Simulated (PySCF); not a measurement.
Ga2(mu-H)2(H)4 (Ga2H6), SMILES [GaH3].[GaH3] (of the two monomers; the molecule is their bridged dimer), neutral, multiplicity 1. Coordinates come from a B3LYP-D3(BJ)/def2-TZVP optimisation. The isomer is the one that the SMILES or the coordinates give; other isomers of the formula were not compared.

These are B3LYP-D3(BJ)/def2-TZVP (PySCF 2.14.0) values and carry that method's errors.

Harmonic wavenumbers (cm⁻¹): 222, 227, 397, 454, 479, 646, 670, 729, 762, 777, 1248, 1304, 1333, 1506, 2001, 2006, 2015, 2022. Rotational constants (GHz): 46.66, 1.970, 1.930; symmetry number 4.

Task: Work out the zero-point energy and the ideal-gas rigid-rotor harmonic-oscillator thermochemistry at 298.15 K and 1 atm.

Result: ZPE = ½ Σ hcν = ½ × 18799 cm⁻¹ = 112.44 kJ/mol. H − E(el) = 128.76 kJ/mol. Entropy in J/(mol K): translation 170.86, rotation 93.11, vibration 32.96, total 296.92. G − E(el) = 40.24 kJ/mol. Cp = 84.76 J/(mol K).
